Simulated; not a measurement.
C2H2F2Si, SMILES `C#C[SiH](F)F`. Total charge 0; spin multiplicity 1. The structure was optimised at the PBE0-D4/def2-TZVP level.

```xyz
7

C     1.262   -1.204   -0.918
C     0.489   -0.460   -0.370
Si   -0.662    0.614    0.519
F    -0.115    2.098    0.488
F    -2.058    0.604   -0.225
H     1.946   -1.858   -1.411
H    -0.862    0.207    1.916
```

What is the dipole moment at r2SCAN/def2-TZVPP? (An estimate is asked.)

Computed: 2.16 D, with components (1.29, -1.72, 0.08) D in this frame, pointing from negative to positive charge.

And with PBE, B3LYP, ωB97M-V? (Estimate.)

The program gave: PBE 2.07 D, B3LYP 2.19 D, ωB97M-V 2.16 D.

Give the Mulliken charges with r2SCAN, ωB97M-V, PBE in def2-TZVPP. (Best estimate.)

The calculation gave: 
```json
{"atom": "C1", "r2SCAN": "-0.05", "ωB97M-V": "0.01", "PBE": "0.02"}
{"atom": "C2", "r2SCAN": "-0.34", "ωB97M-V": "-0.39", "PBE": "-0.35"}
{"atom": "Si3", "r2SCAN": "0.86", "ωB97M-V": "0.78", "PBE": "0.71"}
{"atom": "F4", "r2SCAN": "-0.30", "ωB97M-V": "-0.29", "PBE": "-0.26"}
{"atom": "F5", "r2SCAN": "-0.30", "ωB97M-V": "-0.29", "PBE": "-0.26"}
{"atom": "H6", "r2SCAN": "0.22", "ωB97M-V": "0.23", "PBE": "0.21"}
{"atom": "H7", "r2SCAN": "-0.09", "ωB97M-V": "-0.04", "PBE": "-0.08"}
```

B3LYP here is the variant with VWN-RPA as its local correlation; programs differ in this.

Wall times of runs on this molecule (7 atoms): PBE0-D4/def2-TZVPP single point, 2.7 s; B97M-V/def2-TZVPP single point, 8.5 s; wB97M-V/def2-TZVPP single point, 11 s; PBE0-D4/def2-TZVP relaxation, 23 s; PBE0-D4/def2-TZVP vibrational analysis, 67 s. They ran on 2 threads (processor not recorded). The program was a development build.
